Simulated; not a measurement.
Reactions of `[BH2][GeH2][CH3]`.

Program: an electronic-structure code. Geometries: PBE0-D4/def2-TZVP. ΔE: electronic, gas phase. CBS: MP2 limit from def2 TZ/QZ plus the TZ coupled-cluster correction, frozen cores. This one scheme is used for every species. Functionals use def2-TZVPP. For Br, Ga, Ge outer-core shells are correlated without core-valence functions, which leaves a few kJ/mol of doubt a bond. Scalar relativity is left out up to krypton. Each species was taken in one conformer, which may not be the lowest. Close contacts that the SMILES don't draw, and that count in the energies: Br···B 2.28 Å in `BC(F)Br`.

```tsv
reaction	PBE-D4 (kJ/mol)	PBE0-D4 (kJ/mol)	CCSD(T)/CBS(def2) (kJ/mol)
`[BH2][GeH2][CH3]` + `C#CO` → `C#C[O][GeH2][CH3]` + BH₃	-50	-53	-60
`[BH2][GeH2][CH3]` + H₂ → `[CH3][GeH3]` + BH₃	-19	-26	-27
`[BH2][GeH2][CH3]` + `CN(C)[CH2][AlH2]` → `[CH3][GeH2][BH][AlH2]` + `CN(C)C`	-13	-11	-5
`[BH2][GeH2][CH3]` + `[CH3][GeH]([NH2])[F]` → `B[NH][GeH]([CH3])[F]` + `[CH3][GeH3]`	-155	-155	-154
`[BH2][GeH2][CH3]` + `C[SiH2]P` → `[BH2][GeH2][PH2]` + `C[SiH2]C`	-22	-22	-20
`[BH2][GeH2][CH3]` + `[NH2][Ge][Cl]` → `[BH2][GeH2][Cl]` + `[CH3][Ge][NH2]`	59	56	55
`[BH2][GeH2][CH3]` + `CN[SiH2][SiH3]` → `BN(C)[SiH2][SiH3]` + `[CH3][GeH3]`	-167	-166	-167
`[BH2][GeH2][CH3]` + `OB1CO1` → `BOB1CO1` + `[CH3][GeH3]`	-125	-127	-132
`[BH2][GeH2][CH3]` + `BCC(F)Br` → `BC(F)Br` + `B[CH2][GeH2][CH3]`	-87	-78	-69
`[BH2][GeH2][CH3]` + `C[O][Ga]([SH])[Br]` → `C[BH][GeH2][CH3]` + `[OH][Ga]([SH])[Br]`	-107	-107	-105
```

Largest T1 diagnostic: 0.015, for `BOB1CO1`.

Wall-clock times of runs on species here (2 to 15 atoms): PBE-D4/def2-TZVPP single point (27 runs), 0.1 to 4.4 s each on 2 to 4 threads; PBE0-D4/def2-TZVP vibrational analysis (22 runs), 0.15 s to 5.3 min each on 2 to 4 threads, plus one NVIDIA H100 GPU for one of the runs. They ran on various AMD EPYC, Arm Neoverse and Intel Xeon processors (where recorded). Some hosts and some GPUs were shared, and the program was a development build.
